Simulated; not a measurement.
Species: BHI, charge -1, multiplicity 1. 
Structure (B3LYP-D3(BJ)/def2-TZVP minimum search):
```xyz
3

B     -1.0393    -1.8854     0.4400
H     -1.9445    -1.6313    -0.3611
I      0.1347     0.2087    -0.0347
```
Charge -1, spin multiplicity 1.

Parts of the frozen-core correlation energy in def2-SVP (hartree). Frozen orbitals: 10; correlated occupied orbitals by spin: 6 and 6; virtual: 29 and 29.

In the largest basis the Hartree-Fock reference is not the lowest determinant (it is unstable), so HF and MP2 rows are strained. 

```tsv
term	value
reference (HF)	-321.84389
MP2 opposite-spin	-0.13673
MP2 same-spin	-0.03921
CCSD correlation	?
(T)	?
CCSDT minus CCSD(T)	?
T1 diagnostic	0.015
largest doubles amplitude	0.115
```

**Question.** What belongs in the gaps?

**Answer.** 
- CCSD correlation, value: -0.20551
- (T), value: -0.00543
- CCSDT minus CCSD(T), value: -0.00088
